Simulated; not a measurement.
Reactions of CH$_{9}$BOSi$_{2}$ (`C[SiH2]BO[SiH3]`).

Calculated with an electronic-structure code (gas phase, PBE0-D4/def2-TZVP geometries, no zero-point term in ΔE). CCSD(T)/CBS adds triple-zeta CCSD(T) − MP2 to the extrapolated MP2 energy (def2 sets, frozen cores). This one scheme is used for every species. DFT in def2-TZVPP. Elements past krypton have def2 core potentials. For Br, Sn outer-core shells are correlated without core-valence functions, which leaves a few kJ/mol of doubt a bond. Scalar relativity is left out up to krypton. One conformer a species, not always the lowest. Close contacts that the SMILES don't draw, and that count in the energies: Cl···B 2.17 Å in `C[SiH2]BCCl`.

```json
{"reaction": "`C[SiH2]BO[SiH3]` + `[NH2][Zn][NH2]` → `C[SiH2][Zn][NH2]` + `NBO[SiH3]`", "HF/CBS(def2) (kJ/mol)": "-169", "B2PLYP (kJ/mol)": "-165", "CCSD(T)/CBS(def2) (kJ/mol)": "-158"}
{"reaction": "`C[SiH2]BO[SiH3]` + `BCCCl` → `C[SiH2]BCCl` + `BCO[SiH3]`", "HF/CBS(def2) (kJ/mol)": "207", "B2PLYP (kJ/mol)": "185", "CCSD(T)/CBS(def2) (kJ/mol)": "182"}
{"reaction": "`C[SiH2]BO[SiH3]` + `C=C=C(N)F` → `C=C=C(F)N[SiH3]` + `C[SiH2]BO`", "HF/CBS(def2) (kJ/mol)": "46", "B2PLYP (kJ/mol)": "32", "CCSD(T)/CBS(def2) (kJ/mol)": "29"}
{"reaction": "`C[SiH2]BO[SiH3]` + `[SiH3]SS` → `C[SiH2]SS` + `[SiH3]BO[SiH3]`", "HF/CBS(def2) (kJ/mol)": "-10", "B2PLYP (kJ/mol)": "-12", "CCSD(T)/CBS(def2) (kJ/mol)": "-12"}
{"reaction": "`C[SiH2]BO[SiH3]` + `OCBBr` → `OCBO[SiH3]` + `C[SiH2]BBr`", "HF/CBS(def2) (kJ/mol)": "-12", "B2PLYP (kJ/mol)": "-3", "CCSD(T)/CBS(def2) (kJ/mol)": "-4"}
{"reaction": "`C[SiH2]BO[SiH3]` + `[OH][Sn]([OH])([Cl])[Cl]` → `[SiH3]BO[SiH3]` + `C[O][Sn]([OH])([Cl])[Cl]`", "HF/CBS(def2) (kJ/mol)": "81", "B2PLYP (kJ/mol)": "90", "CCSD(T)/CBS(def2) (kJ/mol)": "93"}
{"reaction": "`C[SiH2]BO[SiH3]` + `O[CH2][AlH][Cl]` → `C[SiH2][AlH][CH2]O` + `[SiH3]OBCl`", "HF/CBS(def2) (kJ/mol)": "45", "B2PLYP (kJ/mol)": "40", "CCSD(T)/CBS(def2) (kJ/mol)": "39"}
{"reaction": "`C[SiH2]BO[SiH3]` + `C=C=CCl` → `[SiH3]OBCl` + `C=C=C[SiH2]C`", "HF/CBS(def2) (kJ/mol)": "-224", "B2PLYP (kJ/mol)": "-215", "CCSD(T)/CBS(def2) (kJ/mol)": "-217"}
{"reaction": "`C[SiH2]BO[SiH3]` + `C[SiH2]F` → `C[SiH2][SiH](C)F` + `BO[SiH3]`", "HF/CBS(def2) (kJ/mol)": "-14", "B2PLYP (kJ/mol)": "-16", "CCSD(T)/CBS(def2) (kJ/mol)": "-17"}
{"reaction": "`C[SiH2]BO[SiH3]` + `CC(N)S` → `C[SiH2]C(C)S` + `NBO[SiH3]`", "HF/CBS(def2) (kJ/mol)": "-213", "B2PLYP (kJ/mol)": "-216", "CCSD(T)/CBS(def2) (kJ/mol)": "-216"}
```

Largest T1 diagnostic: 0.015, for `[NH2][Zn][NH2]`.

Wall-clock times of runs on species here (7 to 15 atoms): PBE0-D4/def2-TZVPP single point (28 runs), 1 to 7.5 s each on 2 to 4 threads, plus one NVIDIA H100 GPU for 2 of the runs; PBE0-D4/def2-TZVP relaxation (28 runs), 10 s to 2.9 min each on 2 to 4 threads, plus one NVIDIA H100 GPU for 2 of the runs; PBE0-D4/def2-TZVP vibrational analysis (19 runs), 25 s to 4.9 min each on 2 to 4 threads; CCSD(T)/def2-TZVPP single point (26 runs), 1.9 s to 15 min each on 2 to 4 threads, plus one NVIDIA H100 GPU for 5 of the runs. They ran on various AMD EPYC, Arm Neoverse and Intel Xeon processors (where recorded). Some hosts and some GPUs were shared with other jobs. The program was a development build.
